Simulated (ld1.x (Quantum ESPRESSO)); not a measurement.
# PBE TM dataset for uranium, scalar-relativistic all-electron reference.

```json
{
  "Element": "uranium",
  "Generator": "ld1.x (Quantum ESPRESSO) 7.5",
  "Type": "norm-conserving Troullier–Martins (Kleinman–Bylander form)",
  "Functional": "PBE",
  "Relativity": "scalar-relativistic",
  "Frozen core": "[Xe] 4f14 5d10",
  "Valence charge": "14",
  "Reference configuration": "5f3 6s2 6p6 6d1 7s1.5 7p0.5",
  "Partial waves": "6s (bound): rc 2.45 bohr; 6d (bound): rc 2.95 bohr; 5f (bound): rc 1.90 bohr; 6p (bound): rc 2.50 bohr",
  "Local potential": "the p channel",
  "Core correction": "none"
}
```

Occupied shells without a wave of their own: 7p, 7s. They enter only through the test configuration that unscreens the potential.

All-electron outer shells of the reference configuration (PBE, scalar-relativistic, ld1.x):

```json
{"shell": "5p", "level (eV)": "-207.92", "outermost node (bohr)": "0.41", "outermost maximum (bohr)": "0.71"}
{"shell": "5d", "level (eV)": "-99.69", "outermost node (bohr)": "0.43", "outermost maximum (bohr)": "0.80"}
{"shell": "6s", "level (eV)": "-48.58", "outermost node (bohr)": "0.78", "outermost maximum (bohr)": "1.35"}
{"shell": "6p", "level (eV)": "-23.96", "outermost node (bohr)": "0.89", "outermost maximum (bohr)": "1.61"}
{"shell": "7s", "level (eV)": "-4.68", "outermost node (bohr)": "1.75", "outermost maximum (bohr)": "3.46"}
{"shell": "5f", "level (eV)": "-4.05", "outermost node (bohr)": "0.44", "outermost maximum (bohr)": "1.05"}
{"shell": "6d", "level (eV)": "-2.88", "outermost node (bohr)": "1.07", "outermost maximum (bohr)": "2.38"}
{"shell": "7p", "level (eV)": "-1.49", "outermost node (bohr)": "2.21", "outermost maximum (bohr)": "4.91"}
```

Problem. Is a potential produced?

Solution. No. ld1.x (Quantum ESPRESSO) 7.5 stopped with "run_pseudo: Errors in PS-KS equation": the pseudo-atom solver did not find the valence states with the expected number of nodes, which is the usual sign of a ghost state. Before that it printed "Warning: n=3, l=1 expected 1 nodes, found 0".

Cost: the run behind this lasted 0.66 s of wall time on one thread (processor not recorded).
